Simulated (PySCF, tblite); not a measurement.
Isomers of C5H8F3OP, one GFN2-xTB conformer each. Single-point energies are computed at PBE0/pcSseg-1 (PySCF, gas phase, no added dispersion term), electronic only.

```csv
SMILES,GFN2-xTB relative energy (kJ/mol)
C[P@@]1(=O)CC[C@H]1C(F)(F)F,58.0
O=[P@@H]1CCC[C@H]1C(F)(F)F,0.0
C[P@]1(=O)C[C@H](C(F)(F)F)C1,61.9
C[P@](=O)(C1CC1)C(F)(F)F,113.5
CC[C@@H]1[C@H](C(F)(F)F)[P@H]1=O,169.6
C=CCP(CO)C(F)(F)F,317.9
O=P1(CCC(F)(F)F)CC1,164.4
C=CC[P@](C)(=O)C(F)(F)F,143.6
C=C[P@@](=O)(CC)C(F)(F)F,153.2
COCP(C)C(F)=C(F)F,337.7
FC(F)(F)P1CCOCC1,192.4
```

Conformers: `[CH3:1][P@@:2]1(=[O:3])[CH2:4][CH2:5][C@H:6]1[C:7]([F:8])([F:9])[F:10]` with C1–P2–C4–C5 93°, P2–C4–C5–C6 16°, C4–C5–C6–C7 -138°, C1–P2–C6–C5 -94°; `[O:1]=[P@@H:2]1[CH2:3][CH2:4][CH2:5][C@H:6]1[C:7]([F:8])([F:9])[F:10]` with O1–P2–C3–C4 -148°, P2–C3–C4–C5 44°, C3–C4–C5–C6 -46°, C4–C5–C6–C7 -94°; `[CH3:1][P@:2](=[O:3])([CH:4]1[CH2:5][CH2:6]1)[C:7]([F:8])([F:9])[F:10]` with C1–P2–C4–C5 165°; `[CH3:1][CH2:2][C@@H:3]1[C@H:4]([C:5]([F:6])([F:7])[F:8])[P@H:9]1=[O:10]` with C1–C2–C3–C4 -84°; `[CH2:1]=[CH:2][CH2:3][P:4]([CH2:5][OH:6])[C:7]([F:8])([F:9])[F:10]` with C1–C2–C3–P4 116°, C2–C3–P4–C5 -75°, C3–P4–C5–O6 84°, P4–C5–O6–H 68°; `[O:1]=[P:2]1([CH2:3][CH2:4][C:5]([F:6])([F:7])[F:8])[CH2:9][CH2:10]1` with O1–P2–C3–C4 47°, P2–C3–C4–C5 67°; `[CH2:1]=[CH:2][CH2:3][P@:4]([CH3:5])(=[O:6])[C:7]([F:8])([F:9])[F:10]` with C1–C2–C3–P4 -121°, C2–C3–P4–C5 70°; `[CH2:1]=[CH:2][P@@:3](=[O:4])([CH2:5][CH3:6])[C:7]([F:8])([F:9])[F:10]` with C1–C2–P3–O4 -1°, C2–P3–C5–C6 -178°; `[CH3:1][O:2][CH2:3][P:4]([CH3:5])[C:6]([F:7])=[C:8]([F:9])[F:10]` with C1–O2–C3–P4 -178°, O2–C3–P4–C5 -55°, C3–P4–C6–F7 -136°; `[F:1][C:2]([F:3])([F:4])[P:5]1[CH2:6][CH2:7][O:8][CH2:9][CH2:10]1` with C2–P5–C6–C7 156°, P5–C6–C7–O8 -66°, C6–C7–O8–C9 66°, C7–O8–C9–C10 -66°.

What does PBE0/pcSseg-1 give for the same structures?

```json
{"SMILES": "O=[P@@H]1CCC[C@H]1C(F)(F)F", "PBE0/pcSseg-1 E (Eh)": "-910.70122", "PBE0/pcSseg-1 (kJ/mol)": "0.0", "GFN2-xTB (kJ/mol)": "0.0", "point group": "C1"}
{"SMILES": "C[P@]1(=O)C[C@H](C(F)(F)F)C1", "PBE0/pcSseg-1 E (Eh)": "-910.69772", "PBE0/pcSseg-1 (kJ/mol)": "9.2", "GFN2-xTB (kJ/mol)": "61.9", "point group": "Cs"}
{"SMILES": "C[P@@]1(=O)CC[C@H]1C(F)(F)F", "PBE0/pcSseg-1 E (Eh)": "-910.69611", "PBE0/pcSseg-1 (kJ/mol)": "13.4", "GFN2-xTB (kJ/mol)": "58.0", "point group": "C1"}
{"SMILES": "C[P@](=O)(C1CC1)C(F)(F)F", "PBE0/pcSseg-1 E (Eh)": "-910.66902", "PBE0/pcSseg-1 (kJ/mol)": "84.5", "GFN2-xTB (kJ/mol)": "113.5", "point group": "C1"}
{"SMILES": "C=CC[P@](C)(=O)C(F)(F)F", "PBE0/pcSseg-1 E (Eh)": "-910.66852", "PBE0/pcSseg-1 (kJ/mol)": "85.9", "GFN2-xTB (kJ/mol)": "143.6", "point group": "C1"}
{"SMILES": "C=C[P@@](=O)(CC)C(F)(F)F", "PBE0/pcSseg-1 E (Eh)": "-910.66450", "PBE0/pcSseg-1 (kJ/mol)": "96.4", "GFN2-xTB (kJ/mol)": "153.2", "point group": "C1"}
{"SMILES": "O=P1(CCC(F)(F)F)CC1", "PBE0/pcSseg-1 E (Eh)": "-910.66260", "PBE0/pcSseg-1 (kJ/mol)": "101.4", "GFN2-xTB (kJ/mol)": "164.4", "point group": "C1"}
{"SMILES": "FC(F)(F)P1CCOCC1", "PBE0/pcSseg-1 E (Eh)": "-910.66139", "PBE0/pcSseg-1 (kJ/mol)": "104.6", "GFN2-xTB (kJ/mol)": "192.4", "point group": "Cs"}
{"SMILES": "CC[C@@H]1[C@H](C(F)(F)F)[P@H]1=O", "PBE0/pcSseg-1 E (Eh)": "-910.65074", "PBE0/pcSseg-1 (kJ/mol)": "132.5", "GFN2-xTB (kJ/mol)": "169.6", "point group": "C1"}
{"SMILES": "C=CCP(CO)C(F)(F)F", "PBE0/pcSseg-1 E (Eh)": "-910.62691", "PBE0/pcSseg-1 (kJ/mol)": "195.1", "GFN2-xTB (kJ/mol)": "317.9", "point group": "C1"}
{"SMILES": "COCP(C)C(F)=C(F)F", "PBE0/pcSseg-1 E (Eh)": "-910.59027", "PBE0/pcSseg-1 (kJ/mol)": "291.3", "GFN2-xTB (kJ/mol)": "337.7", "point group": "C1"}
```

Both levels put the same isomer lowest; measured from each level's own lowest isomer, the values differ by up to 122.8 kJ/mol (C=CCP(CO)C(F)(F)F: 317.9 against 195.1). As drawn, the lowest has a P=O bond, which the highest lacks; the highest has a C=C bond outside aromatic rings, which the lowest lacks. Neighbours about 10 kJ/mol apart or less (O=[P@@H]1CCC[C@H]1C(F)(F)F and C[P@]1(=O)C[C@H](C(F)(F)F)C1; C[P@]1(=O)C[C@H](C(F)(F)F)C1 and C[P@@]1(=O)CC[C@H]1C(F)(F)F; C[P@](=O)(C1CC1)C(F)(F)F and C=CC[P@](C)(=O)C(F)(F)F; C=C[P@@](=O)(CC)C(F)(F)F and O=P1(CCC(F)(F)F)CC1; others) can change places with a better method, another conformer or zero-point energy.

Which frontier levels, dipoles and rotational constants go with these structures?

```json
{"SMILES": "O=[P@@H]1CCC[C@H]1C(F)(F)F", "HOMO (eV, PBE0/pcSseg-1)": "-7.94", "LUMO (eV)": "0.62", "dipole (D)": "4.23", "A, B, C (MHz)": "1709, 997.1, 767.8"}
{"SMILES": "C[P@]1(=O)C[C@H](C(F)(F)F)C1", "HOMO (eV, PBE0/pcSseg-1)": "-7.85", "LUMO (eV)": "0.76", "dipole (D)": "1.69", "A, B, C (MHz)": "2361, 718.4, 688.9"}
{"SMILES": "C[P@@]1(=O)CC[C@H]1C(F)(F)F", "HOMO (eV, PBE0/pcSseg-1)": "-7.95", "LUMO (eV)": "0.81", "dipole (D)": "3.72", "A, B, C (MHz)": "1799, 899.1, 804.0"}
{"SMILES": "C[P@](=O)(C1CC1)C(F)(F)F", "HOMO (eV, PBE0/pcSseg-1)": "-8.29", "LUMO (eV)": "0.79", "dipole (D)": "4.15", "A, B, C (MHz)": "1684, 938.9, 818.7"}
{"SMILES": "C=CC[P@](C)(=O)C(F)(F)F", "HOMO (eV, PBE0/pcSseg-1)": "-7.87", "LUMO (eV)": "-0.41", "dipole (D)": "4.16", "A, B, C (MHz)": "1899, 735.6, 705.1"}
{"SMILES": "C=C[P@@](=O)(CC)C(F)(F)F", "HOMO (eV, PBE0/pcSseg-1)": "-8.27", "LUMO (eV)": "-1.10", "dipole (D)": "3.94", "A, B, C (MHz)": "1263, 1145, 813.7"}
{"SMILES": "O=P1(CCC(F)(F)F)CC1", "HOMO (eV, PBE0/pcSseg-1)": "-7.17", "LUMO (eV)": "0.78", "dipole (D)": "3.96", "A, B, C (MHz)": "2211, 752.9, 722.1"}
{"SMILES": "FC(F)(F)P1CCOCC1", "HOMO (eV, PBE0/pcSseg-1)": "-7.60", "LUMO (eV)": "0.16", "dipole (D)": "1.79", "A, B, C (MHz)": "2273, 755.9, 681.8"}
{"SMILES": "CC[C@@H]1[C@H](C(F)(F)F)[P@H]1=O", "HOMO (eV, PBE0/pcSseg-1)": "-7.65", "LUMO (eV)": "0.41", "dipole (D)": "3.01", "A, B, C (MHz)": "1301, 1031, 674.6"}
{"SMILES": "C=CCP(CO)C(F)(F)F", "HOMO (eV, PBE0/pcSseg-1)": "-7.44", "LUMO (eV)": "-0.18", "dipole (D)": "1.36", "A, B, C (MHz)": "1727, 758.7, 627.3"}
{"SMILES": "COCP(C)C(F)=C(F)F", "HOMO (eV, PBE0/pcSseg-1)": "-6.61", "LUMO (eV)": "0.16", "dipole (D)": "3.05", "A, B, C (MHz)": "1265, 961.2, 689.0"}
```

What happens when harmonic zero-point energies from GFN2-xTB frequencies are added?

```
                          SMILES  ZPE (kJ/mol)  electronic (kJ/mol)  with ZPE (kJ/mol)
      O=[P@@H]1CCC[C@H]1C(F)(F)F         336.0                  0.0                0.0
    C[P@]1(=O)C[C@H](C(F)(F)F)C1         331.8                  9.2                5.0
     C[P@@]1(=O)CC[C@H]1C(F)(F)F         332.6                 13.4               10.0
        C[P@](=O)(C1CC1)C(F)(F)F         328.9                 84.5               77.4
         C=CC[P@](C)(=O)C(F)(F)F         323.3                 85.9               73.1
        C=C[P@@](=O)(CC)C(F)(F)F         326.6                 96.4               87.0
             O=P1(CCC(F)(F)F)CC1         331.6                101.4               97.0
                FC(F)(F)P1CCOCC1         336.5                104.6              105.1
CC[C@@H]1[C@H](C(F)(F)F)[P@H]1=O         330.7                132.5              127.3
               C=CCP(CO)C(F)(F)F         324.3                195.1              183.5
               COCP(C)C(F)=C(F)F         325.2                291.3              280.4
```

The zero-point energies span 13.2 kJ/mol. The lowest isomer stays, but the order above it changes.

As an exercise, what shares would exp(−E/RT) give at 2000 K from these electronic energies alone (no entropy, no degeneracies)?

RT = 16.629 kJ/mol: O=[P@@H]1CCC[C@H]1C(F)(F)F 49.0 %, C[P@]1(=O)C[C@H](C(F)(F)F)C1 28.2 %, C[P@@]1(=O)CC[C@H]1C(F)(F)F 21.9 %, C[P@](=O)(C1CC1)C(F)(F)F 0.3 %, C=CC[P@](C)(=O)C(F)(F)F 0.3 %, C=C[P@@](=O)(CC)C(F)(F)F 0.1 %, O=P1(CCC(F)(F)F)CC1 0.1 %, FC(F)(F)P1CCOCC1 0.1 %, CC[C@@H]1[C@H](C(F)(F)F)[P@H]1=O under 0.1 %, C=CCP(CO)C(F)(F)F under 0.1 %, COCP(C)C(F)=C(F)F under 0.1 %.

Wall times with 18 atoms in the input, where recorded: PBE0/pcSseg-1 NMR shielding in PySCF (11 runs), 23 s to 2.5 min each. They ran on one thread of various AMD EPYC and Arm Neoverse processors (where recorded). The times give a sense of scale. Some hosts were shared with other jobs, which can slow a run.
